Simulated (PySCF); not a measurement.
Caution: the restricted solution is unstable towards spin-unrestricted or complex orbitals, so a lower solution exists and this singlet may not be the ground state.  The multiplicity was assumed; other spin states weren't computed.

**C2H6Cr2N4 (charge 0, multiplicity 1)**

Level of theory: TPSSh-D3(BJ)/def2-TZVP // r2SCAN-D4/def2-SVP in PySCF 2.14.0.

```yaml
HOMO: -3.85 eV
dipole_moment: 0.00 D
LUMO: -1.02 eV
HOMO–LUMO gap: 2.82 eV
total_energy: -2388.0429 Ha
cost: very roughly 40 core-minutes
```

```xyz
14

Cr     0.0008    -0.0016     0.8147
Cr    -0.0008     0.0016    -0.8147
N      1.9587    -0.0036     1.1321
N      1.9564     0.0011    -1.1359
C      2.6496    -0.0016    -0.0026
H      3.7557    -0.0023    -0.0037
H      2.5340    -0.0057     1.9705
H      2.5301     0.0026    -1.9755
N     -1.9565    -0.0012     1.1359
N     -1.9587     0.0036    -1.1321
C     -2.6497     0.0016     0.0026
H     -3.7557     0.0024     0.0037
H     -2.5301    -0.0026     1.9755
H     -2.5340     0.0057    -1.9705
```
Charge 0, spin multiplicity 1.
